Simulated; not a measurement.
Consider the cleavage of the Al–Sn bond: `[CH3][SnH]([AlH2])[SiH3]` + `OC[SiH](F)F` → `F[SiH](F)C[O][AlH2]` + `[CH3][SnH2][SiH3]`.

Isolated molecules relaxed with PBE0-D4/def2-TZVP; ΔE leaves out vibrations. CCSD(T)/CBS is the MP2 limit (def2-TZVPP, def2-QZVPP) plus CCSD(T) − MP2 in def2-TZVPP, frozen cores. DFT in def2-TZVPP. B3LYP here is the variant with VWN-RPA as its local correlation; programs differ in this. def2 core potentials past Kr. For Sn outer-core shells are correlated without core-valence functions, which leaves a few kJ/mol of doubt a bond. One conformer a species, not always the lowest.

`[CH3][SnH]([AlH2])[SiH3]`:

```xyz
13

C     1.094   -0.075    1.813
Sn    0.450   -0.425   -0.216
Al   -1.600   -2.102   -0.416
Si   -0.129    1.859   -1.249
H     1.912    0.645    1.819
H     0.266    0.319    2.401
H     1.436   -1.008    2.261
H     1.814   -1.007   -1.086
H    -1.940   -2.807   -1.798
H    -2.536   -2.387    0.838
H    -0.481    1.721   -2.688
H     1.012    2.809   -1.133
H    -1.298    2.459   -0.547
```

`OC[SiH](F)F`:

Z-matrix (Å, degrees):
```
C
Si 1 1.867
O 1 1.419 2 112.4
H 1 1.094 2 109.6 3 -118.6
H 1 1.101 2 109.8 3 125.3
F 2 1.594 1 106.5 3 -48.2
F 2 1.586 1 111.2 3 67.8
H 2 1.478 1 115.2 3 -168.7
H 3 0.961 1 108.8 2 54.8
```

`F[SiH](F)C[O][AlH2]`:

Z-matrix (Å, degrees):
```
Si
F 1 1.587
C 1 1.866 2 110.2
F 1 1.591 2 107.1 3 119.5
H 1 1.478 2 107.9 3 -123.5
O 3 1.408 1 107.7 2 -67.3
H 3 1.100 1 109.9 2 169.7
H 3 1.097 1 110.1 2 52.8
Al 6 1.694 3 133.9 1 -119.0
H 9 1.583 6 117.7 3 -0.4
H 9 1.574 6 116.0 3 179.3
```

`[CH3][SnH2][SiH3]`:

```xyz
11

C     1.750    0.506    0.677
Sn   -0.132    0.887   -0.281
Si   -1.546   -1.248   -0.399
H     2.338    1.423    0.714
H     1.583    0.148    1.693
H     2.304   -0.250    0.120
H    -0.967    2.101    0.592
H     0.158    1.490   -1.859
H    -1.805   -1.770    0.971
H    -2.854   -0.990   -1.059
H    -0.828   -2.299   -1.170
```

```tsv
level	ΔE (kJ/mol)	difference from CCSD(T)/CBS
B3LYP-D4	-102.9	-7.7
ωB97M-V	-102.9	-7.7
r2SCAN	-97.5	-2.3
B3LYP	-102.9	-7.7
MP2/def2-TZVPP	-102.0	-6.8
SCS-MP2/def2-TZVPP	-105.9	-10.7
CCSD(T)/def2-TZVPP	-100.2	-5.0
HF/def2-QZVPP	-114.9	-19.7
HF/CBS(def2)	-115.2	-20.0
MP2/CBS(def2)	-97.1	-1.9
CCSD(T)/CBS	-95.2	0
```

Largest T1 diagnostic among the species: 0.013.

In def2-TZVPP, CCSD(T) changes the Hartree–Fock value by +12.6 kJ/mol (the triples alone add +1.7 kJ/mol) and MP2 changes it by +10.7 kJ/mol.

CCSD(T)/CBS has its own doubt, a few kJ/mol and more with outer-core shells, so smaller differences from it don't rank the levels.

Wall times of runs on species here (9 to 13 atoms): PBE0-D4/def2-TZVPP single point (4 runs), 1.6 to 3.8 s each; B3LYP-D4/def2-TZVPP single point (4 runs), 2.4 to 6 s each; B97M-V/def2-TZVPP single point (2 runs), 9 to 15 s each; MP2/def2-QZVPP single point (4 runs), 11 to 27 s each; CCSD(T)/def2-TZVPP single point (4 runs), 75 s to 5.3 min each; PBE0-D4/def2-TZVP vibrational analysis (2 runs), 2 to 3.9 min each. They ran on 4 threads of Arm Neoverse V2 or Intel Xeon Platinum 8488C (where recorded). Some hosts were shared, so the times are rough. The program was a development build.
